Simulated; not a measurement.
Reaction: BH2SeCl (SMILES [SeH]BCl) → BHSeCl (SMILES Cl[B][SeH], doublet) + H (doublet) (the B-H bond breaks)
Each species at its own B3LYP-D3(BJ)/def2-TZVP minimum.

Property: bond dissociation energy (electronic), in kcal/mol. UHF or UKS for unpaired electrons; spin-orbit terms are left out. Correlated methods leave the cores frozen (noble-gas shells, and filled d and f shells in the p block). No relativity. CBS(X,Y): correlation extrapolated as X^-3, Hartree-Fock from the larger set. A bracket is a step between two methods taken in the basis named. Double hybrids freeze cores in their MP2 part. Where a partner has so few electrons that a lower coupled-cluster level is exact, that level stands in.

CCSD(T)/CBS(def2-TZVPP,def2-QZVPP) + [CCSDT(Q) - CCSD(T)]/def2-SVP gives 108.1 kcal/mol.

Task: How far off this value is PBE/def2-TZVPD, in which direction, and how far these levels: r2SCAN/def2-TZVPD, B3LYP/def2-TZVPD, B2PLYP/def2-TZVPD, CCSD(T)/CBS(def2-TZVPP,def2-QZVPP)?

Result: PBE gives 102.7 kcal/mol, 5.4 kcal/mol below it. Differences of the others: r2SCAN/def2-TZVPD -5.6; B3LYP/def2-TZVPD -1.6; B2PLYP/def2-TZVPD -1.9; CCSD(T)/CBS(def2-TZVPP,def2-QZVPP) 0.2 kcal/mol.
